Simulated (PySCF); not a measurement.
PySCF input file for C4H4N, SMILES C1=C[N]C=C1 (connectivity only; charge and spin as stated), charge -1, multiplicity 1, PBE/def2-SVPD. The structure is a stationary point at B3LYP-D3(BJ)/def2-SVPD. The spin state was assumed, not searched. The isomer is the one that the SMILES or the coordinates give; other isomers of the formula were not compared.

```python
import numpy as np
from pyscf import gto, scf, dft, lo
from pyscf.data import radii
from pyscf.prop.polarizability import rks as pol

mol = gto.M(
    atom='''
    C     0.00000000    0.71123215    0.95306514
    C     0.00000000    1.08357891   -0.40445675
    N     0.00000000   -0.00000000   -1.22836327
    C     0.00000000   -1.08357891   -0.40445675
    C     0.00000000   -0.71123215    0.95306514
    H     0.00000000    1.37561784    1.82034501
    H     0.00000000    2.09889635   -0.81272392
    H     0.00000000   -2.09889637   -0.81272392
    H     0.00000000   -1.37561784    1.82034501
    ''',
    basis='def2-SVPD',
    charge=-1,
    spin=0,
    symmetry=True,
    max_memory=1600,
    verbose=4,
)
mf = dft.RKS(mol, xc='pbe').density_fit(auxbasis='def2-universal-jkfit')
mf.grids.level = 3
mf.conv_tol = 1e-10
mf.max_cycle = 100
mf.kernel()
mf.analyze()

# [left out here: the lines that compute and print the populations, bond orders and multipoles]
```

It prints:

```
PySCF version 2.14.0

[INPUT] verbose = 4
[INPUT] num. atoms = 9
[INPUT] num. electrons = 36
[INPUT] charge = -1
[INPUT] spin (= nelec alpha-beta = 2S) = 0
[INPUT] symmetry True subgroup None
[INPUT] Mole.unit = angstrom
[INPUT] Symbol           X                Y                Z      unit          X                Y                Z       unit  Magmom
[INPUT]  1 C      0.000000000000   0.711232150000   0.953065140000 AA    0.000000000000   1.344033974486   1.801032093470 Bohr   0.0
[INPUT]  2 C      0.000000000000   1.083578910000  -0.404456750000 AA    0.000000000000   2.047667374255  -0.764312486732 Bohr   0.0
[INPUT]  3 N      0.000000000000   0.000000000000  -1.228363270000 AA    0.000000000000   0.000000000000  -2.321270161775 Bohr   0.0
[INPUT]  4 C      0.000000000000  -1.083578910000  -0.404456750000 AA    0.000000000000  -2.047667374255  -0.764312486732 Bohr   0.0
[INPUT]  5 C      0.000000000000  -0.711232150000   0.953065140000 AA    0.000000000000  -1.344033974486   1.801032093470 Bohr   0.0
[INPUT]  6 H      0.000000000000   1.375617840000   1.820345010000 AA    0.000000000000   2.599540969666   3.439953521119 Bohr   0.0
[INPUT]  7 H      0.000000000000   2.098896350000  -0.812723920000 AA    0.000000000000   3.966339265349  -1.535825623683 Bohr   0.0
[INPUT]  8 H      0.000000000000  -2.098896370000  -0.812723920000 AA    0.000000000000  -3.966339303144  -1.535825623683 Bohr   0.0
[INPUT]  9 H      0.000000000000  -1.375617840000   1.820345010000 AA    0.000000000000  -2.599540969666   3.439953521119 Bohr   0.0

nuclear repulsion = 150.724760708449
point group symmetry = C2v
symmetry origin: [ 0.00000000e+00 -1.07984349e-09 -1.61976524e-09]
symmetry axis x: [-1. -0. -0.]
symmetry axis y: [0.00000000e+00 1.00000000e+00 1.17632114e-08]
symmetry axis z: [ 0.00000000e+00 -1.17632114e-08  1.00000000e+00]
num. orbitals of irrep A1 = 50
num. orbitals of irrep A2 = 18
num. orbitals of irrep B1 = 20
num. orbitals of irrep B2 = 44
number of shells = 56
number of NR pGTOs = 190
number of NR cGTOs = 132
basis = def2-SVPD
ecp = {}


[settings echo left out]
init E= -209.644150854842
HOMO (A2) = -0.25711841259298  LUMO (B1) = -0.0521501220608608  gap/eV = 5.57747
cycle= 1 E= -209.056975928692  delta_E= 0.587  |g|= 0.614  |ddm|= 5.72
HOMO (A1) = 0.142062414411643  LUMO (A1) = 0.201233302918219  gap/eV = 1.61012
cycle= 2 E= -208.643780484765  delta_E= 0.413  |g|= 1.38  |ddm|= 20.2
HOMO (A2) = 0.0350117556873588  LUMO (A1) = 0.180623011171232  gap/eV = 3.96228
cycle= 3 E= -209.171799232122  delta_E= -0.528  |g|= 0.22  |ddm|= 18.8
HOMO (A2) = 0.0262255696934054  LUMO (A1) = 0.175301890077508  gap/eV = 4.05657
cycle= 4 E= -209.180483801255  delta_E= -0.00868  |g|= 0.12  |ddm|= 0.902
HOMO (A2) = 0.027286815529439  LUMO (A1) = 0.175637322207159  gap/eV = 4.03682
cycle= 5 E= -209.184014343183  delta_E= -0.00353  |g|= 0.0188  |ddm|= 0.395
HOMO (A2) = 0.0286517984971072  LUMO (A1) = 0.175543950327284  gap/eV = 3.99714
cycle= 6 E= -209.184071438093  delta_E= -5.71e-05  |g|= 0.0112  |ddm|= 0.0489
HOMO (A2) = 0.0280784510443884  LUMO (A1) = 0.175581885191641  gap/eV = 4.01377
cycle= 7 E= -209.184104091206  delta_E= -3.27e-05  |g|= 0.000724  |ddm|= 0.0207
HOMO (A2) = 0.0279322484115652  LUMO (A1) = 0.175516558730086  gap/eV = 4.01597
cycle= 8 E= -209.18410426316  delta_E= -1.72e-07  |g|= 4.8e-05  |ddm|= 0.00402
HOMO (A2) = 0.0279315222224547  LUMO (A1) = 0.175513714352873  gap/eV = 4.01592
cycle= 9 E= -209.184104263799  delta_E= -6.39e-10  |g|= 8.34e-06  |ddm|= 0.000158
HOMO (A2) = 0.0279316410440689  LUMO (A1) = 0.175513082786373  gap/eV = 4.01590
cycle= 10 E= -209.184104263816  delta_E= -1.67e-11  |g|= 2.37e-06  |ddm|= 4.58e-05
HOMO (A2) = 0.0279317986979024  LUMO (A1) = 0.17551333205923  gap/eV = 4.01590
Extra cycle  E= -209.184104263811  delta_E= 4.72e-12  |g|= 5.16e-06  |ddm|= 2.44e-05
converged SCF energy = -209.184104263811
**** SCF Summaries ****
Total Energy =                        -209.184104263811207
Nuclear Repulsion Energy =             150.724760708448684
One-electron Energy =                 -587.870927061572843
Two-electron Energy =                  227.962062089312951
Two-electron Coulomb Energy =          257.930991574845734
DFT Exchange-Correlation Energy =      -29.968929485532790
HOMO-LUMO gap [eV] =                     4.015898073718592
Wave-function symmetry = A1
occupancy for each irrep:     A1   A2   B1   B2
                               9    1    2    6
**** MO energy ****
MO #1 (A1 #1), energy= -13.7543237849055 occ= 2
MO #2 (B2 #1), energy= -9.68949625707791 occ= 2
MO #3 (A1 #2), energy= -9.68944350499416 occ= 2
MO #4 (A1 #3), energy= -9.67634007683026 occ= 2
MO #5 (B2 #2), energy= -9.67613285225169 occ= 2
MO #6 (A1 #4), energy= -0.62728703660441 occ= 2
MO #7 (A1 #5), energy= -0.449846427210466 occ= 2
MO #8 (B2 #3), energy= -0.411121206886961 occ= 2
MO #9 (B2 #4), energy= -0.282335277972476 occ= 2
MO #10 (A1 #6), energy= -0.270617412555852 occ= 2
[...]
MO #115 (B1 #19), energy= 2.48143850749147 occ= 0
MO #116 (B2 #38), energy= 2.49579264050423 occ= 0
MO #117 (A2 #16), energy= 2.50383569664806 occ= 0
MO #118 (A1 #45), energy= 2.58510936627527 occ= 0
MO #119 (B2 #39), energy= 2.60582992337596 occ= 0
MO #120 (A1 #46), energy= 2.66583636057526 occ= 0
MO #121 (A2 #17), energy= 2.7203969870574 occ= 0
MO #122 (B1 #20), energy= 2.83036112109089 occ= 0
MO #123 (A1 #47), energy= 2.89163465738131 occ= 0
MO #124 (A2 #18), energy= 2.91161858662554 occ= 0
MO #125 (B2 #40), energy= 2.93142905892639 occ= 0
MO #126 (B2 #41), energy= 3.0094665264489 occ= 0
MO #127 (A1 #48), energy= 3.12163926316155 occ= 0
MO #128 (A1 #49), energy= 3.17714885797522 occ= 0
MO #129 (B2 #42), energy= 3.22644694482519 occ= 0
MO #130 (A1 #50), energy= 3.52470598285347 occ= 0
MO #131 (B2 #43), energy= 3.55225960474847 occ= 0
MO #132 (B2 #44), energy= 3.6990727386984 occ= 0
 ** Mulliken pop on meta-lowdin orthogonal AOs  **
 ** Mulliken pop  **
pop of  0 C 1s            1.99982
pop of  0 C 2s            0.98307
pop of  0 C 3s            0.00352
pop of  0 C 4s            0.00082
pop of  0 C 2px           1.17498
pop of  0 C 2py           1.03096
pop of  0 C 2pz           1.04791
pop of  0 C 3px           0.00284
pop of  0 C 3py           0.00434
pop of  0 C 3pz           0.00444
pop of  0 C 3dxy          0.00243
pop of  0 C 3dyz          0.00031
pop of  0 C 3dz^2         0.00093
pop of  0 C 3dxz          0.00142
pop of  0 C 3dx2-y2       0.00121
pop of  0 C 4dxy          0.00189
pop of  0 C 4dyz          0.00113
pop of  0 C 4dz^2         0.00039
pop of  0 C 4dxz          0.00184
pop of  0 C 4dx2-y2       0.00034
pop of  1 C 1s            1.99983
pop of  1 C 2s            0.96852
pop of  1 C 3s            0.00557
pop of  1 C 4s            0.00328
pop of  1 C 2px           1.15696
pop of  1 C 2py           0.99058
pop of  1 C 2pz           0.98149
pop of  1 C 3px           0.00263
pop of  1 C 3py           0.00539
pop of  1 C 3pz           0.00881
pop of  1 C 3dxy          0.00214
pop of  1 C 3dyz          0.00155
pop of  1 C 3dz^2         0.00258
pop of  1 C 3dxz          0.00361
pop of  1 C 3dx2-y2       0.00153
pop of  1 C 4dxy          0.00211
pop of  1 C 4dyz          0.00138
pop of  1 C 4dz^2         0.00101
pop of  1 C 4dxz          0.00141
pop of  1 C 4dx2-y2       0.00042
pop of  2 N 1s            1.99989
pop of  2 N 2s            1.41186
pop of  2 N 3s            0.02273
pop of  2 N 4s            0.00495
pop of  2 N 2px           1.25916
pop of  2 N 2py           1.10094
pop of  2 N 2pz           1.56623
pop of  2 N 3px           0.00203
pop of  2 N 3py           0.00518
pop of  2 N 3pz           0.00676
pop of  2 N 3dxy          0.00110
pop of  2 N 3dyz          0.00247
pop of  2 N 3dz^2         0.00166
pop of  2 N 3dxz          0.00149
pop of  2 N 3dx2-y2       0.00197
pop of  2 N 4dxy          0.00029
pop of  2 N 4dyz          0.00028
pop of  2 N 4dz^2         0.00069
pop of  2 N 4dxz          0.00054
pop of  2 N 4dx2-y2       0.00135
pop of  3 C 1s            1.99983
pop of  3 C 2s            0.96852
pop of  3 C 3s            0.00557
pop of  3 C 4s            0.00328
pop of  3 C 2px           1.15696
pop of  3 C 2py           0.99058
pop of  3 C 2pz           0.98149
pop of  3 C 3px           0.00263
pop of  3 C 3py           0.00539
pop of  3 C 3pz           0.00881
pop of  3 C 3dxy          0.00214
pop of  3 C 3dyz          0.00155
pop of  3 C 3dz^2         0.00258
pop of  3 C 3dxz          0.00361
pop of  3 C 3dx2-y2       0.00153
pop of  3 C 4dxy          0.00211
pop of  3 C 4dyz          0.00138
pop of  3 C 4dz^2         0.00101
pop of  3 C 4dxz          0.00141
pop of  3 C 4dx2-y2       0.00042
pop of  4 C 1s            1.99982
pop of  4 C 2s            0.98307
pop of  4 C 3s            0.00352
pop of  4 C 4s            0.00082
pop of  4 C 2px           1.17498
pop of  4 C 2py           1.03096
pop of  4 C 2pz           1.04791
pop of  4 C 3px           0.00284
pop of  4 C 3py           0.00434
pop of  4 C 3pz           0.00444
pop of  4 C 3dxy          0.00243
pop of  4 C 3dyz          0.00031
pop of  4 C 3dz^2         0.00093
pop of  4 C 3dxz          0.00142
pop of  4 C 3dx2-y2       0.00121
pop of  4 C 4dxy          0.00189
pop of  4 C 4dyz          0.00113
pop of  4 C 4dz^2         0.00039
pop of  4 C 4dxz          0.00184
pop of  4 C 4dx2-y2       0.00034
pop of  5 H 1s            0.93329
pop of  5 H 2s            0.00439
pop of  5 H 2px           0.00449
pop of  5 H 2py           0.00044
pop of  5 H 2pz           0.00069
pop of  5 H 3px           0.00263
pop of  5 H 3py           0.00053
pop of  5 H 3pz           0.00072
pop of  6 H 1s            0.93599
pop of  6 H 2s            0.00436
pop of  6 H 2px           0.00410
pop of  6 H 2py           0.00077
pop of  6 H 2pz           0.00104
pop of  6 H 3px           0.00223
pop of  6 H 3py           0.00179
pop of  6 H 3pz           0.00139
pop of  7 H 1s            0.93599
pop of  7 H 2s            0.00436
pop of  7 H 2px           0.00410
pop of  7 H 2py           0.00077
pop of  7 H 2pz           0.00104
pop of  7 H 3px           0.00223
pop of  7 H 3py           0.00179
pop of  7 H 3pz           0.00139
pop of  8 H 1s            0.93329
pop of  8 H 2s            0.00439
pop of  8 H 2px           0.00449
pop of  8 H 2py           0.00044
pop of  8 H 2pz           0.00069
pop of  8 H 3px           0.00263
pop of  8 H 3py           0.00053
pop of  8 H 3pz           0.00072
 [note: PySCF takes these on meta-Lowdin orbitals]
 ** Mulliken atomic charges  **
charge of    0C =     -0.26458
charge of    1C =     -0.14079
charge of    2N =     -0.39156
charge of    3C =     -0.14079
charge of    4C =     -0.26458
charge of    5H =      0.05283
charge of    6H =      0.04833
charge of    7H =      0.04833
charge of    8H =      0.05283

WARN: System has nonzero charge -1; the dipole moment is origin-dependent.
Location of origin: [0. 0. 0.]

Dipole moment(X, Y, Z, Debye):  0.00000, -0.00000,  1.67693
Mulliken charges [-0.1234  0.4476 -0.7721  0.4476 -0.1234 -0.1432 -0.295  -0.295  -0.1432] spin [0. 0. 0. 0. 0. 0. 0. 0. 0.]
lowdin charges [-0.1128 -0.1474 -0.1784 -0.1474 -0.1128 -0.0736 -0.077  -0.077  -0.0736] spin [0. 0. 0. 0. 0. 0. 0. 0. 0.]
meta_lowdin charges [-0.2646 -0.1408 -0.3916 -0.1408 -0.2646  0.0528  0.0483  0.0483  0.0528] spin [0. 0. 0. 0. 0. 0. 0. 0. 0.]
IAO charges [-0.3093 -0.1584 -0.4313 -0.1584 -0.3093  0.0932  0.0901  0.0901  0.0932] spin [0. 0. 0. 0. 0. 0. 0. 0. 0.]
bond order C1-C2: Mayer 1.403, Wiberg (Lowdin) 1.472
bond order C1-N3: Mayer 0.212, Wiberg (Lowdin) 0.399
bond order C2-N3: Mayer 0.951, Wiberg (Lowdin) 1.782
bond order C1-C4: Mayer 0.328, Wiberg (Lowdin) 0.412
bond order C2-C4: Mayer 0.102, Wiberg (Lowdin) 0.461
bond order N3-C4: Mayer 0.951, Wiberg (Lowdin) 1.782
bond order C1-C5: Mayer 1.414, Wiberg (Lowdin) 1.463
bond order C2-C5: Mayer 0.328, Wiberg (Lowdin) 0.412
bond order N3-C5: Mayer 0.212, Wiberg (Lowdin) 0.399
bond order C4-C5: Mayer 1.403, Wiberg (Lowdin) 1.472
bond order C1-H6: Mayer 1.316, Wiberg (Lowdin) 0.966
bond order C2-H6: Mayer 0.011, Wiberg (Lowdin) 0.200
bond order C5-H6: Mayer 0.033, Wiberg (Lowdin) 0.199
bond order C1-H7: Mayer -0.045, Wiberg (Lowdin) 0.206
bond order C2-H7: Mayer 1.086, Wiberg (Lowdin) 0.955
bond order N3-H7: Mayer 0.060, Wiberg (Lowdin) 0.208
bond order N3-H8: Mayer 0.060, Wiberg (Lowdin) 0.208
bond order C4-H8: Mayer 1.086, Wiberg (Lowdin) 0.955
bond order C5-H8: Mayer -0.045, Wiberg (Lowdin) 0.206
bond order C1-H9: Mayer 0.033, Wiberg (Lowdin) 0.199
bond order C4-H9: Mayer 0.011, Wiberg (Lowdin) 0.200
bond order C5-H9: Mayer 1.316, Wiberg (Lowdin) 0.966
dipole / D [ 0.     -0.      1.6769] traceless quadrupole (Buckingham) / D A [[ 2.336   0.      0.    ]
 [ 0.      3.1015  0.    ]
 [ 0.      0.     -5.4375]]
ESP charges [-0.407   0.1606 -0.6793  0.1606 -0.407   0.1019 -0.0157 -0.0157  0.1019]
Isotropic polarizability 65.3662544969
Polarizability anisotropy 29.7988020888
```

Self-consistency was reached.

Cost: around 25 core-seconds (rough).
